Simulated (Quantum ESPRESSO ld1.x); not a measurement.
At8+, configuration [Kr] 4d10 4f14 5s1.75 5p6 5d9.25 (fractional occupations, a model configuration). Method: Dirac Kohn-Sham, PBEsol, spin-unpolarised, spherical densities, point nucleus; open shells are shared between the two j in proportion to 2j + 1; computed with ld1.x of Quantum ESPRESSO 7.5.

Unscreened Slater integrals over Kohn-Sham orbitals (cm^-1). Large and small components are both included.

F0(5d5/2,5d5/2): 184140
F2(5d5/2,5d5/2): 98252
F4(5d5/2,5d5/2): 66744
F0(5d5/2,5d3/2): 186510
F2(5d5/2,5d3/2): 99380
G2(5d5/2,5d3/2): 99183
G4(5d5/2,5d3/2): 67382
F0(5d5/2,5p3/2): 198430
F2(5d5/2,5p3/2): 103950
G1(5d5/2,5p3/2): 129570
G3(5d5/2,5p3/2): 81573
F0(5d5/2,5p1/2): 205000
G3(5d5/2,5p1/2): 75566
F0(5d3/2,5d3/2): 189010
F2(5d3/2,5d3/2): 100730
F0(5d3/2,5p3/2): 201590
F2(5d3/2,5p3/2): 106390
G1(5d3/2,5p3/2): 134030
G3(5d3/2,5p3/2): 84411
F0(5d3/2,5p1/2): 208620
G1(5d3/2,5p1/2): 126640
F0(5p3/2,5p3/2): 217700
F2(5p3/2,5p3/2): 117830
F0(5p3/2,5p1/2): 227180
G2(5p3/2,5p1/2): 118330
F0(5p1/2,5p1/2): 238680

Time and hardware: the run behind this took 0.91 s of wall time on one thread of Intel Xeon at 2.6 GHz. The host was shared, so the time is rough.
